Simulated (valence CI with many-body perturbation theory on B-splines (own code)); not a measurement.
Level structure of Lr XXX

Calculated by configuration interaction combined with many-body perturbation theory (CI+MBPT): six valence electrons over a frozen Dirac-Fock core [Xe] 4f14, radial functions for each j: 7 s, 7 p, 8 d, 6 f, 4 g, 1 h, with the one-electron correlation potential Σ1, the two-electron term Σ2, the three-electron term Σ3, Breit, model QED; selected CI, second order for the rest, scaled by the run's own slope (own B-spline code, finite nucleus).

No measured spectrum was set against this ion. As an estimate, large intervals hold to a few tenths of a per cent, small ones and those within an open d or f shell to about a per cent. Not all symmetries were solved, so the list stops early. Among the levels kept, up to 510 cm⁻¹ of a level comes from second order outside the variational space, and about a tenth of that is noise between levels of different J, which matters for small intervals. Only levels of the ground parity were solved; by the run's estimate the other parity begins above the list, which can be wrong where configurations are misplaced.

Levels 1 to 7 of 7, with energies above the lowest level, (5d3/2^4 5d5/2^2) J=4. "Leading %" is the weight of the configuration and term that name the level; weights of strongly mixed levels are sums over their largest components and can fall short. In the jj column 3d3/2^4 stands for four electrons in 3d with j = 3/2.

| No. | Configuration | Term | J | E (cm⁻¹) | Leading % | g | Second component | Leading jj |
| --- | --- | --- | --- | --- | --- | --- | --- | --- |
| 1 | 5d6 | 3F | 4 | 0.0 | 41 | 1.239 | 28 % 5d6 5D | 5d3/2^4 5d5/2^2 (98 %) |
| 2 | 5d6 | 3P | 2 | 15728 | 37 | 1.256 | 22 % 5d6 3D | 5d3/2^4 5d5/2^2 (98 %) |
| 3 | 5d6 | 3P | 0 | 55548 | 56 |  | 30 % 5d6 1S | 5d3/2^4 5d5/2^2 (94 %) |
| 4 | 5d6 | 5D | 3 | 161800 | 60 | 1.344 | 25 % 5d6 3F | 5d3/2^3 5d5/2^3 (98 %) |
| 5 | 5d6 | 5D | 4 | 165290 | 45 | 1.188 | 22 % 5d6 3H | 5d3/2^3 5d5/2^3 (97 %) |
| 6 | 5d6 | 5D | 1 | 172090 | 45 | 1.256 | 31 % 5d6 3P | 5d3/2^3 5d5/2^3 (98 %) |
| 7 | 5d6 | 3G | 5 | 184050 | 61 | 1.134 | 38 % 5d6 3H | 5d3/2^3 5d5/2^3 (99 %) |

The ionisation energy to 5d5 2D_5/2 of the next ion comes out as 888.81 eV (NIST: 888 ± 4 eV (theoretical)). All 7 levels together are meant to be complete up to 186210 cm⁻¹.

Timing: the run behind this needed 44 min of wall time on one thread of Intel Xeon at 2.3 GHz. The host was shared with other jobs.
